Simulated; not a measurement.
Computed with an electronic-structure code on PBE0-D4/def2-TZVP structures; ΔE is electronic, products minus reactants. CCSD(T)/CBS is the MP2 limit (def2-TZVPP, def2-QZVPP) plus CCSD(T) − MP2 in def2-TZVPP, frozen cores. DFT in def2-TZVPP. B3LYP here is the variant with VWN-RPA as its local correlation; programs differ in this. Scalar relativity is left out up to krypton. One conformer a species, not always the lowest.

Reaction (cleavage of the Zn–Si bond): `O[SiH2][SiH2][ZnH]` + `O[SiH2]F` → `F[SiH2][O][ZnH]` + `O[SiH2][SiH3]`

| level | ΔE (kcal/mol) |
| --- | --- |
| r2SCANh-D4 | -11.8 |
| PBE | -8.4 |
| BLYP | -12.2 |
| B3LYP | -12.7 |

Question: What does CCSD(T)/CBS give? (Best estimate.)

Answer: Computed: -13.4 kcal/mol. The listed levels differ from it by 1.6, 5.0, 1.2, 0.7 kcal/mol.

Largest T1 diagnostic among the species: 0.015.

From BLYP to BHLYP (50 % exact exchange), in def2-TZVPP and without D4, ΔE moves by −2.1 kcal/mol. At CCSD(T), def2-SVP lies −3.0 kcal/mol from the extrapolated value and def2-TZVPP −0.5 kcal/mol.

Wall times of runs on species here: PBE0-D4/def2-TZVP vibrational analysis (4 runs), 38 s to 3 min each. They ran on 2 to 4 threads of various AMD EPYC and Arm Neoverse processors (where recorded). Some shared hosts; development build.
